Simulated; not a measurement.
The numbers below are computed, except where a source is named.
Species: Cf26+. Configuration: [Xe] 4f14 5d4. Level of theory: Dirac Kohn-Sham, LB94 model potential, spin-unpolarised, spherical densities, finite nucleus; open shells fill j = l - 1/2 first; Fermi nuclear charge, rms radius 5.84 fm (estimated from 0.836 A^(1/3) + 0.57 fm) (a radial shooting solver on a logarithmic mesh with Libxc functionals).

Normalised radial functions P(r) = r R(r) (large component), r in bohr:

r           4d5/2    5p3/2    5d5/2
0.001133   0.0001   0.0054   0.0000
0.001298   0.0001   0.0070   0.0001
0.001475   0.0001   0.0088   0.0001
0.00169    0.0002   0.0112   0.0001
0.001936   0.0003   0.0142   0.0002
0.0022     0.0004   0.0178   0.0002
0.002521   0.0006   0.0226   0.0003
0.002865   0.0009   0.0282   0.0005
0.003283   0.0013   0.0356   0.0007
0.003731   0.0019   0.0442   0.0010
0.004274   0.0027   0.0554   0.0015
0.004858   0.0039   0.0683   0.0021
0.005566   0.0057   0.0849   0.0031
0.006377   0.0082   0.1050   0.0045
0.007247   0.0116   0.1274   0.0064
0.008303   0.0167   0.1554   0.0092
0.009437   0.0233   0.1858   0.0128
0.01081    0.0332   0.2226   0.0182
0.01229    0.0460   0.2611   0.0253
0.01408    0.0645   0.3051   0.0354
0.016      0.0882   0.3482   0.0484
0.01833    0.1217   0.3931   0.0668
0.021      0.1663   0.4335   0.0912
0.02387    0.2205   0.4628   0.1208
0.02735    0.2936   0.4788   0.1607
0.03108    0.3789   0.4729   0.2070
0.03561    0.4881   0.4373   0.2661
0.04047    0.6074   0.3701   0.3302
0.04637    0.7481   0.2586   0.4051
0.0527     0.8862   0.1165   0.4775
0.06038    1.0260  -0.0668   0.5487
0.06917    1.1393  -0.2667   0.6025
0.07862    1.1989  -0.4459   0.6242
0.09007    1.1851  -0.5927   0.6010
0.1024     1.0753  -0.6557   0.5225
0.1173     0.8364  -0.6101   0.3695
0.1333     0.4920  -0.4456   0.1608
0.1527     0.0159  -0.1514  -0.1137
0.1736    -0.4971   0.1978  -0.3909
0.1989    -1.0467   0.5695  -0.6561
0.2278    -1.5224   0.8442  -0.8315
0.259     -1.8356   0.9302  -0.8640
0.2967    -1.9776   0.7831  -0.7235
0.3372    -1.9210   0.4229  -0.4255
0.3863    -1.6870  -0.1267   0.0273
0.4391    -1.3598  -0.6885   0.5098
0.503     -0.9756  -1.1924   0.9826
0.5717    -0.6441  -1.4753   1.3027
0.655     -0.3684  -1.5228   1.4475
0.7504    -0.1842  -1.3372   1.3788
0.8529    -0.0836  -1.0303   1.1580
0.9771    -0.0306  -0.6722   0.8379
1.111     -0.0100  -0.3869   0.5383
1.272     -0.0024  -0.1806   0.2865
1.446     -0.0005  -0.0734   0.1339
1.657     -0.0001  -0.0227   0.0489
1.883     0.0000  -0.0060   0.0153
2.157     0.0000  -0.0011   0.0035

4d5/2: eigenvalue -1578.1 eV, 1 radial node at r = 0.153 bohr, <r> = 0.326 bohr, 90 % of the charge inside 0.480 bohr. 5p3/2: eigenvalue -865.87 eV, 3 radial nodes at r = 0.0576, 0.162, 0.375 bohr, <r> = 0.641 bohr, 90 % of the charge inside 0.900 bohr. 5d5/2 (empty): eigenvalue -731.16 eV, 2 radial nodes at r = 0.145, 0.383 bohr, <r> = 0.689 bohr, 90 % of the charge inside 0.976 bohr.

Cost: the calculation behind this took 0.2 s of wall time on one thread (processor not recorded).
